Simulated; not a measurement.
Mulliken charges of CHFOSe (`OC(F)=[Se]`) from r2SCAN/def2-TZVPP (PBE0-D4/def2-TZVP geometry).

```tsv
atom	x (Å)	y (Å)	z (Å)	charge (e)
O1	0.309	0.980	0.146	-0.208
C2	0.169	-0.321	0.079	0.291
F3	1.210	-0.876	0.641	-0.120
Se4	-1.169	-1.232	-0.633	-0.218
H5	-0.468	1.375	-0.274	0.255
```

Question: By hand: the dipole of these point charges (1 e Å = 4.8032 D).

Answer: Σ q r = (-0.025, 0.427, -0.016) e Å, of length 0.428 e Å = 2.06 D.

Question: How does the dipole of the full density compare? (Estimate.)

Answer: The calculation gave: (-0.025, 0.438, -0.016) e Å, 2.11 D; the point charges give 0.98 times that, at 0° from its direction.

Point charges leave out the atoms' own dipoles, such as those of lone pairs, and Mulliken's split depends on the basis, so the close match here is no proof of good charges.

Wall-clock times of runs on this molecule (5 atoms): PBE0-D4/def2-TZVPP single point, 2.5 s; PBE0-D4/def2-TZVP relaxation, 24 s; PBE0-D4/def2-TZVP vibrational analysis, 70 s. They ran on 2 threads of Arm Neoverse V1. The hosts were shared, and the program was a development build.
